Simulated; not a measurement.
Consider the redistribution: `CB(F)C=O` + `C=[N][AlH][NH2]` → `C=NB(C)F` + `[NH2][AlH][CH]=O`.

Calculated with an electronic-structure code (gas phase, PBE0-D4/def2-TZVP geometries, no zero-point term in ΔE). CCSD(T)/CBS is the MP2 limit (def2-TZVPP, def2-QZVPP) plus CCSD(T) − MP2 in def2-TZVPP, frozen cores. DFT in def2-TZVPP. HSE06 is defined as in plane-wave codes. One conformer a species, not always the lowest.

CCSD(T)/CBS gives -2.4 kcal/mol.

Another level gave -3.3 kcal/mol. Which?
A. HSE06/def2-TZVPP
B. revPBE-D4/def2-TZVPP
C. r2SCANh-D4/def2-TZVPP
D. LDA (SPW92)/def2-TZVPP

C. r2SCANh-D4 -3.3, revPBE-D4 -5.5, HSE06 -4.2, LDA (SPW92) -6.9 kcal/mol.

Largest T1 diagnostic among the species: 0.015.

At CCSD(T), def2-SVP lies −1.7 kcal/mol from the extrapolated value and def2-TZVPP +0.2 kcal/mol. From PBE to PBE0 (25 % exact exchange), in def2-TZVPP and without D4, ΔE moves by +1.6 kcal/mol.

CCSD(T)/CBS has its own doubt, a few kJ/mol and more with outer-core shells, so smaller differences from it don't rank the levels.

Wall times of runs on species here (8 to 10 atoms): revPBE-D4/def2-TZVPP single point (4 runs), 1.8 to 2.1 s each; PBE0-D4/def2-TZVP vibrational analysis (4 runs), 96 s to 2.3 min each. They ran on 2 threads of various AMD EPYC, Arm Neoverse and Intel Xeon processors. The hosts were shared with other jobs. The program was a development build.
